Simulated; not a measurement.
Reaction (formal exchange of groups at a C–C bond): `CC(C)[O][Zn][Cl]` + `[SiH3][AlH][Cl]` → `[CH3][Al]([SiH3])[Cl]` + `CC[O][Zn][Cl]`

Calculated with an electronic-structure code (gas phase, PBE0-D4/def2-TZVP geometries, no zero-point term in ΔE). CCSD(T)/CBS is the MP2 limit (def2-TZVPP, def2-QZVPP) plus CCSD(T) − MP2 in def2-TZVPP, frozen cores. DFT in def2-TZVPP. B3LYP here is the variant with VWN-RPA as its local correlation; programs differ in this. Scalar relativity is left out up to krypton. Each species was taken in one conformer, which may not be the lowest.

```
             level  ΔE (kJ/mol)
         revPBE-D4        -25.3
             B3LYP        -36.0
           r2SCANh        -30.3
         CAM-B3LYP        -31.6
       HF/def2-SVP        -23.0
SCS-MP2/def2-TZVPP        -27.2
CCSD(T)/def2-TZVPP        -25.7
SCS-MP2/def2-QZVPP        -28.5
```

Q: What does CCSD(T)/CBS give? (Best estimate.)

A: The calculation gave: -27.1 kJ/mol. The listed levels differ from it by 1.8, -8.9, -3.2, -4.5, 4.1, -0.1, 1.4, -1.4 kJ/mol.

Largest T1 diagnostic among the species: 0.015.

From BLYP to BHLYP (50 % exact exchange), in def2-TZVPP and without D4, ΔE moves by +6.3 kJ/mol. The D4 term adds +6.2 kJ/mol with B3LYP and +3.2 kJ/mol with PBE0; it sums over pairs of atoms, weighted by their polarisabilities, and B3LYP, whose exchange is more repulsive, gets the larger term.

CCSD(T)/CBS has its own doubt, a few kJ/mol, so smaller differences from it don't rank the levels.

Wall-clock times of runs on species here (7 to 13 atoms): CCSD(T)/def2-SVP single point (2 runs), 1.6 s each on 2 threads; PBE0-D4/def2-TZVP vibrational analysis (4 runs), 76 s to 5.4 min each on 2 to 4 threads, plus one NVIDIA H100 GPU for one of the runs. They ran on AMD EPYC 7R13 or Arm Neoverse V1 (where recorded). Some hosts and some GPUs were shared, and the program was a development build.
